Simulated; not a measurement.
## Ligand exchange: GeH(CH3)2Br + InH3 → GeH2(CH3)2 + InH2Br

Species: GeH(CH3)2Br, singlet; InH3 `[InH3]`, singlet; GeH2(CH3)2, singlet; InH2Br `[Br][InH2]`, singlet. The partners trade Br for H: Ge–Br and In–H bonds give way to Ge–H and In–Br.

Shapes, held fixed at every level: PBE0-D4/def2-TZVP. Programs: an electronic-structure code. Electronic energies: no zero-point or thermal term.

```json
{"level": "HF/def2-TZVPP", "kind": "Hartree–Fock", "ΔE (kJ/mol)": "-58.4", "less CCSD(T)/def2-TZVPP": "-7.7", "core time (sum over the molecules)": "–"}
{"level": "PBE-D4/def2-TZVPP", "kind": "GGA", "ΔE (kJ/mol)": "-50.4", "less CCSD(T)/def2-TZVPP": "+0.3", "core time (sum over the molecules)": "24 s"}
{"level": "r2SCAN-D4/def2-TZVPP", "kind": "meta-GGA", "ΔE (kJ/mol)": "-53.5", "less CCSD(T)/def2-TZVPP": "-2.8", "core time (sum over the molecules)": "48 s"}
{"level": "B3LYP-D4/def2-TZVPP", "kind": "global hybrid", "ΔE (kJ/mol)": "-51.4", "less CCSD(T)/def2-TZVPP": "-0.7", "core time (sum over the molecules)": "50 s"}
{"level": "wB97M-V/def2-TZVPP", "kind": "range-separated hybrid", "ΔE (kJ/mol)": "-49.0", "less CCSD(T)/def2-TZVPP": "+1.7", "core time (sum over the molecules)": "1.8 min"}
{"level": "wB97X-V/def2-TZVPP", "kind": "range-separated hybrid", "ΔE (kJ/mol)": "-50.2", "less CCSD(T)/def2-TZVPP": "+0.5", "core time (sum over the molecules)": "78 s"}
{"level": "B2PLYP/def2-TZVPP", "kind": "double hybrid", "ΔE (kJ/mol)": "-55.2", "less CCSD(T)/def2-TZVPP": "-4.5", "core time (sum over the molecules)": "55 s"}
{"level": "CCSD(T)/def2-TZVPP", "kind": "coupled cluster or CI", "ΔE (kJ/mol)": "-50.7", "less CCSD(T)/def2-TZVPP": "0.0", "core time (sum over the molecules)": "76 s"}
```

The highest level, CCSD(T)/def2-TZVPP, gives ΔE = -50.7 kJ/mol; the levels span -58.4 to -49.0. The column of differences is taken from that level and isn't an error. No measured value is set beside it here. For atoms past krypton def2 sets carry core potentials with scalar relativity. Relativity is left out for Br, Ge unless named. Correlated rows may include outer-core shells of Br, Ge, In, which these sets cover unevenly. Core time is wall time times threads, on shared x86 and Arm servers, and rough.

Cost: 31 timed runs behind this (inputs of 4 to 11 atoms) took 1.1 s to 4.2 min of wall time each (median 5 s), on 2 to 4 threads of AMD EPYC 7R13 or Intel Xeon Platinum 8259CL (where recorded), plus one NVIDIA H100 GPU for 2 of the runs. For example: PBE-D4/def2-TZVPP single point (4 runs), 1.1 to 5 s each on 2 to 4 threads; B3LYP-D4/def2-TZVPP single point (4 runs), 1.6 to 11 s each on 2 to 4 threads; wB97X-V/def2-TZVPP single point (4 runs), 3.4 to 16 s each on 2 to 4 threads; PBE0-D4/def2-TZVP vibrational analysis (3 runs), 12 s to 4.2 min each on 2 to 4 threads. This isn't a like-for-like benchmark. Some hosts and some GPUs were shared, so the times are rough. The program was a development build.
